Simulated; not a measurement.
A set of 12 reactions (ligand exchange), with CCSD(T)/CBS values in kJ/mol:

| reaction | ΔE |
| --- | --- |
| `C[S][SnH]([CH3])[F]` + `CC(C)(C)N` → `[CH3][SnH]([F])[NH]C(C)(C)C` + CH₃SH | 60.1 |
| `CCOBO` + `[NH2][AlH2]` → `OB[NH][AlH2]` + `CCO` | 39.1 |
| `B[SiH2]CF` + `O[SiH3]` → `FC[SiH2]O[SiH3]` + BH₃ | -130.4 |
| `FBN[SiH3]` + `C#CN` → `C#CN[SiH3]` + `NBF` | -8.1 |
| `[AlH2][N]([SiH3])[SiH3]` + `OC(O)(O)O` → `OC(O)(O)O[SiH3]` + `[AlH2][NH][SiH3]` | -26.9 |
| `[OH][Al]([OH])[F]` + H₂Se → `[OH][Al]([F])[SeH]` + H₂O | 12.4 |
| `FC[NH][AlH2]` + CH₃OH → `C[O][AlH2]` + `NCF` | -44.6 |
| `O[SiH2][Si](F)(Cl)Cl` + `[OH][GeH2][OH]` → `O[SiH2][O][GeH2][OH]` + `F[SiH](Cl)Cl` | -142.8 |
| `NC(S)C[SiH3]` + `O[SiH2]S` → `[SiH3]O[SiH2]S` + `CC(N)S` | -107.0 |
| `FC([SiH3])Cl` + `O[Si]Br` → `[SiH3]O[Si]Br` + `FCCl` | -119.8 |
| `BO[SiH2]C#C` + `[BH2][AlH][OH]` → `B[O][AlH][BH2]` + `C#C[SiH2]O` | -4.6 |
| `N[SiH2][NH][InH2]` + CH₃SH → `C[S][InH2]` + `N[SiH2]N` | -32.5 |

Isolated molecules relaxed with PBE0-D4/def2-TZVP; ΔE leaves out vibrations. CCSD(T)/CBS adds triple-zeta CCSD(T) − MP2 to the extrapolated MP2 energy (def2 sets, frozen cores). This one scheme is used for every species. DFT in def2-TZVPP. B3LYP here is the variant with VWN-RPA as its local correlation; programs differ in this. Elements past krypton have def2 core potentials. For Br, Ge, In, Se, Sn outer-core shells are correlated without core-valence functions, which leaves a few kJ/mol of doubt a bond. Scalar relativity is left out up to krypton. Each species was taken in one conformer, which may not be the lowest. Close contacts that the SMILES don't draw, and that count in the energies: In···N 2.39 Å in `N[SiH2][NH][InH2]`.

**Question.** Give the mean, mean absolute and largest difference (level minus CCSD(T)/CBS, kJ/mol) for: PBE-D4, r2SCAN-D4, B3LYP-D4, ωB97M-V, B2PLYP, PBE, PBE0, HF/def2-TZVPP, MP2/def2-TZVPP, CCSD(T)/def2-TZVPP, MP2/def2-QZVPP, HF/CBS(def2), MP2/CBS(def2), CCSD/CBS(def2). (Best estimate.)

**Answer.** The program gave:
| level | mean | mean absolute | largest |
| --- | --- | --- | --- |
| PBE-D4 | 6.4 | 10.7 | 30.4 |
| r2SCAN-D4 | 1.3 | 4.7 | -11.5 |
| B3LYP-D4 | -1.0 | 5.0 | -15.9 |
| ωB97M-V | 0.2 | 2.7 | -7.1 |
| B2PLYP | -1.7 | 5.1 | -13.0 |
| PBE | 6.5 | 11.2 | 29.6 |
| PBE0 | 3.6 | 8.2 | 19.5 |
| HF/def2-TZVPP | -9.6 | 14.5 | -27.4 |
| MP2/def2-TZVPP | -1.8 | 2.8 | -8.6 |
| CCSD(T)/def2-TZVPP | -0.1 | 1.4 | 6.2 |
| MP2/def2-QZVPP | -2.0 | 2.4 | -9.2 |
| HF/CBS(def2) | -10.4 | 15.5 | -30.1 |
| MP2/CBS(def2) | -1.7 | 2.1 | -8.5 |
| CCSD/CBS(def2) | -1.3 | 1.9 | -4.2 |

The largest T1 diagnostic in the set is 0.014, for `C[S][InH2]` (customary mark 0.02).

CCSD(T)/CBS is a level of theory with its own doubt, and the functionals carry their triple-zeta basis error, so these figures describe this set and don't rank the functionals.

Wall-clock times of runs on species here (3 to 22 atoms): PBE-D4/def2-TZVPP single point (47 runs), 0.25 to 8.5 s each on 2 to 6 threads, plus one NVIDIA H100 GPU for 2 of the runs; r2SCAN-D4/def2-TZVPP single point (47 runs), 0.45 to 16 s each on 2 to 6 threads, plus one NVIDIA H100 GPU for 2 of the runs; MP2/def2-QZVPP single point (37 runs), 4.3 to 44 s each on 2 to 6 threads, plus one NVIDIA H100 GPU for 3 of the runs; PBE0-D4/def2-TZVP vibrational analysis (42 runs), 0.8 s to 5.1 min each on 2 to 4 threads, plus one NVIDIA H100 GPU for one of the runs. They ran on various AMD EPYC, Arm Neoverse and Intel Xeon processors (where recorded). Some hosts and some GPUs were shared, and the program was a development build.
